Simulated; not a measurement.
Species: Pu IV. Configuration: [Rn] 5f5. All-electron calculation, scalar-relativistic Kohn-Sham, HCTH/407, spin-polarised, spherical densities, finite nucleus; open shells are filled with parallel spins first (spin-orbit coupling, left out, can overturn this in heavy ions); Fermi nuclear charge, rms radius 5.8948 fm. Program: a radial shooting solver on a logarithmic mesh with Libxc functionals.

Normalised radial functions P(r) = r R(r), r in bohr:

r	5d down	6s down	5f down
0.0006165	0.0000	0.0527	0.0000
0.0008288	0.0000	0.0639	0.0000
0.001114	0.0000	0.0767	0.0000
0.001486	0.0001	0.0904	0.0000
0.001998	0.0002	0.1052	0.0000
0.002665	0.0004	0.1191	0.0000
0.003583	0.0009	0.1305	0.0000
0.004817	0.0019	0.1354	0.0000
0.006425	0.0039	0.1292	0.0000
0.008639	0.0084	0.1053	0.0001
0.01161	0.0176	0.0579	0.0002
0.01549	0.0354	-0.0125	0.0007
0.02083	0.0697	-0.1008	0.0019
0.028	0.1305	-0.1786	0.0052
0.03735	0.2236	-0.1993	0.0131
0.05021	0.3511	-0.1170	0.0320
0.06697	0.4706	0.0645	0.0707
0.09004	0.4999	0.2511	0.1446
0.1211	0.3137	0.2452	0.2596
0.1615	-0.1095	-0.0336	0.3897
0.2171	-0.5885	-0.3589	0.4703
0.2919	-0.6841	-0.2751	0.3897
0.3893	-0.1566	0.2366	0.0963
0.5233	0.7212	0.5700	-0.3573
0.7036	1.2578	0.1511	-0.7649
0.9385	1.1208	-0.6304	-0.9318
1.262	0.6210	-1.0228	-0.8466
1.683	0.2263	-0.8091	-0.6264
2.263	0.0481	-0.3736	-0.3735
3.042	0.0054	-0.1001	-0.1795
4.057	0.0003	-0.0148	-0.0641
5.455	0.0000	-0.0008	-0.0128

5d down: eigenvalue -132.74 eV, 2 radial nodes at r = 0.151, 0.411 bohr, <r> = 0.837 bohr, 90 % of the charge inside 1.22 bohr. 6s down: eigenvalue -73.717 eV, 5 radial nodes at r = 0.0148, 0.0611, 0.157, 0.345, 0.745 bohr, <r> = 1.40 bohr, 90 % of the charge inside 1.99 bohr. 5f down (empty): eigenvalue -26.971 eV, 1 radial node at r = 0.417 bohr, <r> = 1.30 bohr, 90 % of the charge inside 2.10 bohr.

The run behind this took 0.46 s (wall time) on one thread of Arm Neoverse N1. The host was shared with other jobs.
